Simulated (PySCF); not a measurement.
## ¹⁵N chemical shifts

PySCF 2.14.0 with density-fitted response routines calculation with GFN2-xTB geometry and shielding tensors at PBE0/pcSseg-1 (GIAO); non-relativistic Hamiltonian, averaged over atoms made equivalent by symmetry, fast rotation or ring inversion, a single conformation, no solvent model.

Shieldings were converted by a linear fit to measured shifts: ¹⁵N (scatter 6.3 ppm rms vs CH3NO2, solution or neat liquid). Occasional misses reach two or three times the rms, and more in compound classes unlike the fitted ones.

Q: Give the ¹⁵N shifts of `CC(C)N`.

A: 
| compound | environment | δ (ppm) |
| --- | --- | --- |
| CC(C)N | amine nitrogen | -340.7 |

Q: Order these by ¹⁵N shift, lowest first.
A. C#C[SiH2]/C(=C\C#N)C(=C)C
B. N#CC1(/C=C\[SiH3])C=CC=C1
C. COC/C=C/[Si@@H](C#N)C=O
D. CN[SiH2]C#CC#CC=O
E. CC(C)N

A: D (-382.4 ppm, nitrogen bonded to C, Si, H), E (-340.7 ppm, amine nitrogen), B (-128.4 ppm, nitrile nitrogen), A (-92.9 ppm, nitrile nitrogen), C (-51.6 ppm, nitrile nitrogen).

Cost: 6 timed runs behind this (PBE0/pcSseg-1 NMR shielding; inputs of 13 to 19 atoms) took 8.3 s to 2.3 min of wall time each (median 70 s), on one thread of various Arm Neoverse and Intel Xeon processors (where recorded). Some hosts were shared with other jobs.
